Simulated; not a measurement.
Results of a calculation; reference values are marked as such.
Species: Cf3+. Configuration: [Rn] 5f9. Code: a radial shooting solver on a logarithmic mesh with Libxc functionals. Model: Dirac Kohn-Sham, BLYP, spin-unpolarised, spherical densities, point nucleus; open shells fill j = l - 1/2 first.

Spin-orbit splittings of the eigenvalues, e(l+1/2) - e(l-1/2), with zeta = 2 splitting/(2l+1) and mean radii in bohr:

| shell | occ. | splitting (eV) | zeta (eV) | <r> j=l-1/2 | <r> j=l+1/2 |
|---|---|---|---|---|---|
| 2p | 6 | 5275 | 3516 | 0.04098 | 0.05209 |
| 3p | 6 | 1236 | 823.8 | 0.1249 | 0.1448 |
| 3d | 10 | 240.6 | 96.25 | 0.1244 | 0.1301 |
| 4p | 6 | 332.3 | 221.6 | 0.2858 | 0.3240 |
| 4d | 10 | 59.53 | 23.81 | 0.3183 | 0.3293 |
| 4f | 14 | 16.31 | 4.661 | 0.3132 | 0.3185 |
| 5p | 6 | 84.60 | 56.40 | 0.6086 | 0.6892 |
| 5d | 10 | 12.57 | 5.029 | 0.7570 | 0.7847 |
| 5f | 9 | 1.728 | 0.4937 | 1.116 | 1.149 |
| 6p | 6 | 13.83 | 9.221 | 1.430 | 1.672 |

Time and hardware: the calculation behind this took 0.23 s of wall time on one thread (processor not recorded).
